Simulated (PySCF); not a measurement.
Method: B3LYP-D3(BJ)/def2-TZVP in PySCF 2.14.0. All species are isolated molecules in the gas phase. One relaxed conformer stands for a flexible species; it need not be the lowest. B3LYP has the VWN-RPA correlation part, as in Gaussian. Excitations are Tamm–Dancoff values on a coarser integration grid. The basis has no diffuse functions, so Rydberg states are missing or too high.

Reference species (SMILES): `OC1=COC1` (H–O–C–C torsion 0°) (neutral, multiplicity 1).

- S1–T1 gap (TDA): 0.86 eV
- HOMO–LUMO gap: 5.94 eV

Changed species: `C(CC=O)=O` (O–C–C–C torsion -70°, C–C–C–O torsion -126°).

Task: What does the change do to the S1–T1 gap (TDA) and HOMO–LUMO gap?

Result: the S1–T1 gap (TDA) decreases by 0.24 eV, to 0.62 eV; the HOMO–LUMO gap falls by 0.46 eV, to 5.48 eV.
